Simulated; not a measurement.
Spin states of borazine, started from a rough parent molecule geometry. Each multiplicity (1, 3) was relaxed separately from this start (or a copy with other small noise):

```xyz
12

B      1.0077    -1.0496    -0.1028
N      1.3497     0.2750     0.2062
B      0.3796     1.3589     0.3414
N     -0.9769     1.0359     0.1131
B     -1.3933    -0.3097    -0.2441
N     -0.4137    -1.2853    -0.3320
H      1.8019    -1.8943    -0.1843
H      2.3343     0.4919     0.4248
H      0.6895     2.4263     0.6615
H     -1.6257     1.7340     0.1402
H     -2.5083    -0.5481    -0.4536
H     -0.6448    -2.2349    -0.5706
```

Charge 0. Energies are electronic, without zero-point terms. Runs at multiplicity 5 are not shown (unconverged, doubtful or too high), so this orders the listed states alone. The multiplicity alone is fixed; the spatial state is the one that the search reached.

What spin state does PBE/def2-TZVP (unrestricted) prefer here?

Singlet < triplet. The singlet lies lowest; the triplet follows 107.9 kcal/mol above it.

| state | ΔE (kcal/mol) | <S²> | point group | bonding | Hessian |
|---|---|---|---|---|---|
| singlet | 0.0 | 0.00 | D3h | same bonds | minimum |
| triplet | 107.9 | 2.00 | Cs | same bonds | minimum |

- singlet: Distances (Å): B1–N2 1.434, B1–N6 1.434, B1–H7 1.203, N2–B3 1.434, N2–H8 1.015, B3–N4 1.434, B3–H9 1.203, N4–B5 1.434 (the first ones only); angles (°): N2–B1–N6 116.9, N2–B1–H7 121.6, N6–B1–H7 121.6, B1–N2–B3 123.1, B1–N2–H8 118.4, B3–N2–H8 118.4, N2–B3–N4 116.9, N2–B3–H9 121.6 (the first ones only).
- triplet: Bond lengths (Å): B1–N2 1.494, B1–N6 1.494, B1–H7 1.313, N2–B3 1.427, N2–H8 1.017, B3–N4 1.443, B3–H9 1.202, N4–B5 1.443 (the first ones only); angles (°): N2–B1–N6 115.7, N2–B1–H7 98.5, N6–B1–H7 98.5, B1–N2–B3 120.9, B1–N2–H8 119.1, B3–N2–H8 119.6, N2–B3–N4 116.5, N2–B3–H9 122.1 (the first ones only).
